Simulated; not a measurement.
Results of a calculation; reference values are marked as such.
Ac2+, configuration [Rn] 7s1.

Code: a radial shooting solver on a logarithmic mesh with Libxc functionals. Model: scalar-relativistic Kohn-Sham, exchange-only B88, spin-polarised, spherical densities, point nucleus; open shells are filled with parallel spins first (spin-orbit coupling, left out, can overturn this in heavy ions).

Energy parts (eV):
part                   energy
total              -699324.41
kinetic             812776.03
electron-nucleus  -1761012.10
Hartree             260905.94
exchange            -11994.28

Orbitals (lengths in bohr, moments of r in powers of bohr; r(max) is where P^2 peaks):
orbital  occ.  eigenvalue (eV)    r(max)       <r^4>
1s up       1        -107146.9  0.008602   2.324e-07
1s down     1        -107146.8  0.008602   2.324e-07
2s up       1        -19790.56   0.05075  0.00003237
2s down     1        -19790.55   0.05075  0.00003237
2p up       3        -16612.96   0.04302  0.00002864
2p down     3        -16612.95   0.04302  0.00002864
3s up       1        -4944.473    0.1434    0.001146
3s down     1        -4944.468    0.1434    0.001146
3p up       3        -4055.098    0.1455    0.001339
3p down     3        -4055.094    0.1455    0.001339
3d up       5        -3246.150    0.1187    0.001031
3d down     5        -3246.146    0.1187    0.001031
4s up       1        -1237.893    0.3202     0.02368
4s down     1        -1237.885    0.3202     0.02368
4p up       3        -947.1646    0.3409     0.03254
4p down     3        -947.1559    0.3409     0.03254
4d up       5        -641.9010    0.3445     0.04159
4d down     5        -641.8912    0.3445     0.04158
4f up       7        -313.4524    0.3019     0.05187
4f down     7        -313.4423    0.3019     0.05187
5s up       1        -275.5573    0.6735      0.4563
5s down     1        -275.5396    0.6735      0.4562
5p up       3        -187.8485    0.7484      0.7588
5p down     3        -187.8249    0.7484      0.7585
5d up       5         -92.8657    0.8570       1.689
5d down     5         -92.8274    0.8569       1.687
6s up       1         -53.4001     1.460       11.57
6s down     1         -53.3179     1.460       11.41
6p up       3         -32.7494     1.744       27.43
6p down     3         -32.5377     1.741       26.08
7s up       1         -14.5656     3.446       338.2
7s down     0         -13.2480     3.387       340.7

The highest occupied level is 7s up at -14.566 eV. For comparison, the ionisation energy in NIST's Atomic Spectra Database is 17.44 eV (semi-empirical). In exact Kohn-Sham theory the highest level is minus the ionisation energy, but local and semilocal functionals leave it too shallow, through self-interaction and a potential that decays too fast; potentials with the right tail come closer.

The run behind this took 0.44 s of wall time on one thread (processor not recorded).
